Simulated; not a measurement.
Reaction (formal exchange of groups at the Se–Si bond): `O[SiH2][SeH]` + `C#CSC` → `CSC#C[SeH]` + silanol

Isolated molecules relaxed with PBE0-D4/def2-TZVP; ΔE leaves out vibrations. CBS: MP2 limit from def2 TZ/QZ plus the TZ coupled-cluster correction, frozen cores. For Se outer-core shells are correlated without core-valence functions, which leaves a few kJ/mol of doubt a bond. Scalar relativity is left out up to krypton. One conformer a species, not always the lowest.

`O[SiH2][SeH]`:

Cartesian coordinates in Å:
```
O -0.764 -0.086 1.439
Si -0.399 0.401 -0.085
Se 1.819 0.219 -0.590
H -0.390 -0.914 1.744
H -1.134 -0.384 -1.108
H -0.756 1.834 -0.134
H 1.624 -1.070 -1.265
```

`C#CSC`:

Cartesian coordinates in Å:
```
C 1.672 0.797 1.320
C 0.587 0.824 0.796
S -0.933 0.925 0.102
C -0.968 -0.609 -0.854
H 2.630 0.773 1.781
H -0.175 -0.610 -1.600
H -0.874 -1.470 -0.195
H -1.939 -0.630 -1.350
```

`CSC#C[SeH]`:

```xyz
9

C    -1.472   -0.652    1.156
S     0.317   -0.766    1.398
C     0.895   -0.131   -0.023
C     1.386    0.342   -1.030
Se    2.106    0.846   -2.609
H    -1.777   -1.243    0.294
H    -1.773    0.387    1.033
H    -1.925   -1.061    2.060
H     2.244    2.278   -2.278
```

`O[SiH3]`:

```xyz
6

O     0.953    0.598   -0.615
Si   -0.325   -0.224    0.024
H     1.528    1.068   -0.012
H     0.121   -1.281    0.973
H    -1.025   -0.843   -1.124
H    -1.253    0.683    0.754
```

| species | CCSD(T)/CBS(def2) energy (Eh) |
| --- | --- |
| `O[SiH2][SeH]` | -2767.43299 |
| `C#CSC` | -514.26192 |
| `CSC#C[SeH]` | -2914.96388 |
| `O[SiH3]` | -366.69042 |

(1) Work out ΔE.

(2) What do rigid-rotor, harmonic-oscillator terms from PBE0-D4/def2-TZVP frequencies (298.15 K, 1 bar) make of the CCSD(T)/CBS value? (An estimate is asked.)

Largest T1 diagnostic among the species: 0.012.

Results:

(1) ΔE = (-2914.96388) + (-366.69042) − (-2767.43299) − (-514.26192) = 0.04061 Eh = +25.5 kcal/mol.

(2) The calculation gave: ΔZPE = -1.2 kcal/mol, ΔH = +24.4 kcal/mol, ΔS = -2 J/(mol·K), ΔG = +24.5 kcal/mol.

From PBE to PBE0 (25 % exact exchange), in def2-TZVPP and without D4, ΔE moves by +1.3 kcal/mol. Leaving LDA and LC-ωPBE aside and taking each functional with its dispersion term where it has one, the values, not all of them listed here, spread over 3.2 kcal/mol, from BLYP-D4 to ωB97M-V. In def2-TZVPP, CCSD(T) changes the Hartree–Fock value by −1.5 kcal/mol (the triples alone add −0.5 kcal/mol) and MP2 changes it by −1.9 kcal/mol.

Wall times of runs on species here (6 to 9 atoms): BLYP-D4/def2-TZVPP single point (4 runs), 0.9 to 2.1 s each; LC-wPBE/def2-TZVPP single point (3 runs), 2.4 to 2.7 s each; B97M-V/def2-TZVPP single point (4 runs), 3.5 to 9.5 s each; wB97M-V/def2-TZVPP single point (4 runs), 3.9 to 12 s each; CCSD(T)/def2-TZVPP single point (4 runs), 5.5 s to 2.9 min each; PBE0-D4/def2-TZVP vibrational analysis (4 runs), 22 s to 2.4 min each. They ran on 2 to 4 threads of Arm Neoverse V1 (where recorded). Some hosts were shared, and the program was a development build.
